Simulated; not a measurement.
Reaction (ligand exchange at a Ti–C bond): `[CH3][Ti]([Cl])([Cl])[Cl]` + HI → `[Cl][Ti]([Cl])([Cl])[I]` + CH₄

Isolated molecules relaxed with PBE0-D4/def2-TZVP; ΔE leaves out vibrations. CBS: MP2 limit from def2 TZ/QZ plus the TZ coupled-cluster correction, frozen cores. This one scheme is used for every species. DFT in def2-TZVPP. Elements past krypton have def2 core potentials. For I, Ti outer-core shells are correlated without core-valence functions, which leaves a few kJ/mol of doubt a bond. Scalar relativity is left out up to krypton.

`[CH3][Ti]([Cl])([Cl])[Cl]`:

Z-matrix (Å, degrees):
```
C
Ti 1 2.022
H 1 1.094 2 108.5
H 1 1.094 2 108.5 3 120.0
H 1 1.094 2 108.5 3 -120.0
Cl 2 2.177 1 105.0 3 180.0
Cl 2 2.177 1 105.0 3 -60.0
Cl 2 2.177 1 105.0 3 60.0
```

HI:

```xyz
2

I    -0.462    0.447    0.484
H     0.462   -0.447   -0.484
```

`[Cl][Ti]([Cl])([Cl])[I]`:

Z-matrix (Å, degrees):
```
Ti
Cl 1 2.162
Cl 1 2.161 2 109.9
I 1 2.530 2 109.0 3 119.5
Cl 1 2.162 2 109.9 3 -121.1
```

CH₄:

Cartesian coordinates in Å:
```
C 0.000 0.000 0.000
H -0.805 -0.684 -0.267
H -0.311 0.616 0.843
H 0.231 0.640 -0.851
H 0.886 -0.572 0.275
```

```csv
species,r2SCANh-D4 energy (Eh)
`[CH3][Ti]([Cl])([Cl])[Cl]`,-2270.09737
HI,-298.41070
`[Cl][Ti]([Cl])([Cl])[I]`,-2528.07298
CH₄,-40.50000
```

(1) Work out ΔE.

Largest T1 diagnostic among the species: 0.024, so the coupled-cluster value is less sure than usual.

## Answers

(1) ΔE = (-2528.07298) + (-40.50000) − (-2270.09737) − (-298.41070) = -0.06491 Eh = -170.4 kJ/mol. CCSD(T)/CBS gives -166.6 kJ/mol.

From BLYP to BHLYP (50 % exact exchange), in def2-TZVPP and without D4, ΔE moves by +18.4 kJ/mol. The D4 term adds −4.6 kJ/mol with B3LYP and −2.2 kJ/mol with PBE0; it sums over pairs of atoms, weighted by their polarisabilities, and B3LYP, whose exchange is more repulsive, gets the larger term.

B3LYP here is the variant with VWN-RPA as its local correlation; programs differ in this.

Wall times of runs on species here (2 to 8 atoms): PBE0-D4/def2-TZVPP single point (4 runs), 0.25 to 6 s each; r2SCANh-D4/def2-TZVPP single point (4 runs), 0.65 to 9.5 s each; PBE0-D4/def2-TZVP relaxation (4 runs), 0.85 to 30 s each; PBE0-D4/def2-TZVP vibrational analysis (4 runs), 1.7 s to 2.3 min each; CCSD(T)/def2-TZVPP single point (4 runs), 0.55 s to 5.3 min each. They ran on 2 to 4 threads of AMD EPYC 7R43 or Arm Neoverse V1 (where recorded). Some hosts were shared, so the times are rough. The program was a development build.
